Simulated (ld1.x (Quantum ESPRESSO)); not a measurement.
# What one change does to a pseudopotential (astatine (At), TM)

```json
{"Element": "astatine", "Generator": "ld1.x (Quantum ESPRESSO) 7.5", "Type": "norm-conserving Troullier–Martins (Kleinman–Bylander form)", "Functional": "PBEsol", "Relativity": "scalar-relativistic", "Frozen core": "[Xe] 4f14 5d10", "Valence charge": "7", "Reference configuration": "6s2 6p5", "Partial waves": "6s (bound): rc 1.65 bohr; 6p (bound): rc 1.80 bohr; 6d channel at 0.15 Ry: rc 1.95 bohr", "Local potential": "the d channel", "Core correction": "none"}
```

Change: reference 6s2 6p4.

Cutoffs: the cutoffs (Ry, on a coarse ladder) from which the occupation-weighted sum of valence levels, in a spherical-Bessel basis at the reference potential, stays within 10 and 1 mRy of its value at 400 Ry; they do not see the model core or the augmentation charge, which bear on the density cutoff. Errors are all-electron minus pseudo energies relative to the spin-unpolarised reference configuration.

Task: What does the change do?

Result: The potential gets softer (40 Ry and 90 Ry → 35 Ry and 80 Ry); both files keep a bound ghost (p, s); the number of tests that count goes from 6 to 7.

| quantity | base | changed |
| --- | --- | --- |
| cutoff, loose | 40 Ry | 35 Ry |
| cutoff, tight | 90 Ry | 80 Ry |
| bound ghosts | s, p | s, p |
| tests counted (converged, no solver errors) | 6 of 7 | 7 of 7 |
| s: phases at 2.15 bohr within 0.05 rad from the reference energy up to (Ry; the scan ends near 5) | 0.4 | 0.1 |
| p: phases at 2.15 bohr within 0.05 rad from the reference energy up to (Ry; the scan ends near 5) | to the end of the scan | to the end of the scan |
| d: phases at 2.15 bohr within 0.05 rad from the reference energy up to (Ry; the scan ends near 5) | 0.4 | 0.5 |

Base: Tests not counted: 6s2 6p1 (solver errors, printed error -51.3 eV). ld1.x printed “convergence not achieved” for 6 of the counted tests; their residual had stalled under 1e-8, short of the target of 1e-14. Changed file: ld1.x printed “convergence not achieved” for 7 of the counted tests; their residual had stalled under 1e-8, short of the target of 1e-14. A true bound ghost makes a file unfit for plane-wave use even where its test errors are small: the radial tests pick states by their node count and pass the ghost by. Where a test does run into it, the solver fails or the error is huge.

Timing: of two timed runs behind this, the shorter needed 8.2 s of wall time and the longer 8.6 s, on one thread (processor not recorded).
